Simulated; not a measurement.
Cu(IH)(CF3) (C4H4CuF3N2). The state is a singlet with charge 0. Geometry PBE-D4/def2-SVP.

```xyz
14

Cu   -0.3442    0.5576   -1.3210
C     0.0918   -0.1567    0.3708
N    -0.0484   -1.4394    0.8223
C     0.3822   -1.6025    2.1292
C     0.8196   -0.3679    2.5370
N     0.6306    0.4774    1.4554
H    -0.4333   -2.1801    0.2354
H     0.3463   -2.5594    2.6575
H     1.2400   -0.0368    3.4908
H     0.8601    1.4715    1.4415
C    -0.7906    1.2983   -3.0742
F    -2.1135    1.6732   -3.2125
F    -0.5664    0.4310   -4.1273
F    -0.0743    2.4338   -3.4051
```

Problem. Estimate the orbital energies around the gap (eV) with PBE-D4/def2-TZVP, BLYP-D4/def2-TZVP, PBE0-D4/def2-SVP, PBE0-D4/def2-TZVP, r2SCAN0-D4/def2-TZVP.

Solution. 
```json
{"orbital": "HOMO−9", "PBE-D4/def2-TZVP": "-8.09", "BLYP-D4/def2-TZVP": "-8.02", "PBE0-D4/def2-SVP": "-9.68", "PBE0-D4/def2-TZVP": "-10.10", "r2SCAN0-D4/def2-TZVP": "-10.45"}
{"orbital": "HOMO−8", "PBE-D4/def2-TZVP": "-8.09", "BLYP-D4/def2-TZVP": "-8.01", "PBE0-D4/def2-SVP": "-9.67", "PBE0-D4/def2-TZVP": "-10.10", "r2SCAN0-D4/def2-TZVP": "-10.45"}
{"orbital": "HOMO−7", "PBE-D4/def2-TZVP": "-7.57", "BLYP-D4/def2-TZVP": "-7.49", "PBE0-D4/def2-SVP": "-9.18", "PBE0-D4/def2-TZVP": "-9.61", "r2SCAN0-D4/def2-TZVP": "-9.98"}
{"orbital": "HOMO−6", "PBE-D4/def2-TZVP": "-7.28", "BLYP-D4/def2-TZVP": "-7.12", "PBE0-D4/def2-SVP": "-8.48", "PBE0-D4/def2-TZVP": "-8.56", "r2SCAN0-D4/def2-TZVP": "-8.70"}
{"orbital": "HOMO−5", "PBE-D4/def2-TZVP": "-5.99", "BLYP-D4/def2-TZVP": "-5.91", "PBE0-D4/def2-SVP": "-7.59", "PBE0-D4/def2-TZVP": "-7.81", "r2SCAN0-D4/def2-TZVP": "-7.98"}
{"orbital": "HOMO−4", "PBE-D4/def2-TZVP": "-5.86", "BLYP-D4/def2-TZVP": "-5.79", "PBE0-D4/def2-SVP": "-7.39", "PBE0-D4/def2-TZVP": "-7.69", "r2SCAN0-D4/def2-TZVP": "-7.86"}
{"orbital": "HOMO−3", "PBE-D4/def2-TZVP": "-5.78", "BLYP-D4/def2-TZVP": "-5.70", "PBE0-D4/def2-SVP": "-7.39", "PBE0-D4/def2-TZVP": "-7.68", "r2SCAN0-D4/def2-TZVP": "-7.85"}
{"orbital": "HOMO−2", "PBE-D4/def2-TZVP": "-5.62", "BLYP-D4/def2-TZVP": "-5.55", "PBE0-D4/def2-SVP": "-7.26", "PBE0-D4/def2-TZVP": "-7.48", "r2SCAN0-D4/def2-TZVP": "-7.66"}
{"orbital": "HOMO−1", "PBE-D4/def2-TZVP": "-5.61", "BLYP-D4/def2-TZVP": "-5.55", "PBE0-D4/def2-SVP": "-7.22", "PBE0-D4/def2-TZVP": "-7.43", "r2SCAN0-D4/def2-TZVP": "-7.57"}
{"orbital": "HOMO", "PBE-D4/def2-TZVP": "-4.84", "BLYP-D4/def2-TZVP": "-4.78", "PBE0-D4/def2-SVP": "-5.74", "PBE0-D4/def2-TZVP": "-6.07", "r2SCAN0-D4/def2-TZVP": "-6.21"}
{"orbital": "LUMO", "PBE-D4/def2-TZVP": "-1.83", "BLYP-D4/def2-TZVP": "-1.71", "PBE0-D4/def2-SVP": "-0.69", "PBE0-D4/def2-TZVP": "-0.89", "r2SCAN0-D4/def2-TZVP": "-0.81"}
{"orbital": "LUMO+1", "PBE-D4/def2-TZVP": "-1.41", "BLYP-D4/def2-TZVP": "-1.30", "PBE0-D4/def2-SVP": "-0.22", "PBE0-D4/def2-TZVP": "-0.41", "r2SCAN0-D4/def2-TZVP": "-0.27"}
{"orbital": "LUMO+2", "PBE-D4/def2-TZVP": "-0.86", "BLYP-D4/def2-TZVP": "-0.88", "PBE0-D4/def2-SVP": "0.29", "PBE0-D4/def2-TZVP": "-0.09", "r2SCAN0-D4/def2-TZVP": "0.36"}
{"orbital": "LUMO+3", "PBE-D4/def2-TZVP": "-0.47", "BLYP-D4/def2-TZVP": "-0.47", "PBE0-D4/def2-SVP": "1.08", "PBE0-D4/def2-TZVP": "0.36", "r2SCAN0-D4/def2-TZVP": "0.70"}
{"orbital": "LUMO+4", "PBE-D4/def2-TZVP": "0.61", "BLYP-D4/def2-TZVP": "0.56", "PBE0-D4/def2-SVP": "1.74", "PBE0-D4/def2-TZVP": "1.36", "r2SCAN0-D4/def2-TZVP": "1.83"}
{"orbital": "LUMO+5", "PBE-D4/def2-TZVP": "0.64", "BLYP-D4/def2-TZVP": "0.60", "PBE0-D4/def2-SVP": "2.15", "PBE0-D4/def2-TZVP": "1.42", "r2SCAN0-D4/def2-TZVP": "2.09"}
```

Wall times with 14 atoms in the input: PBE0-D4/def2-SVP single point, 4.2 s; PBE-D4/def2-TZVP single point, 6.5 s; BLYP-D4/def2-TZVP single point, 7 s; r2SCAN0-D4/def2-TZVP single point, 20 s; PBE0-D4/def2-TZVP single point, 21 s. They ran on 4 threads of Arm Neoverse V1. Launch command: `dft run in.yaml --threads 4 --pin off --events-out ev --progress --plain --max-ram 4787MiB`. The times give a sense of scale, and aren't a controlled comparison. The hosts were shared, and the program was a development build.
